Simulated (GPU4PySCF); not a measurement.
Vertical excitations of a molecule C9H14O3Si from GPU4PySCF with TDA-PBE/def2-SVPD, as energy in eV (oscillator strength): 4.92 (0.018), 5.09 (0.000), 5.19 (0.003), 5.26 (0.001), 5.34 (0.005), 5.43 (0.000), 5.48 (0.007), 5.58 (0.004), 5.69 (0.000), 5.98 (0.096), 6.15 (0.000), 6.24 (0.000). Lowest triplet (TDA): 4.15 eV. Coordinates come from a ωB97X-D3(BJ)/def2-TZVP optimisation. One conformer was computed; it need not be the lowest.

**Question.** Pick the molecule that these values belong to.
(A) C#C/C(=C\C=C)[Si](OC)(OC)OC
(B) COC(=O)c1occc1[Si](C)(C)C
(C) C#C/C=C/C(=C)[Si](OC)(OC)OC
(D) CO[Si](OC)(OC)c1ccccc1

**Answer.** D, CO[Si](OC)(OC)c1ccccc1
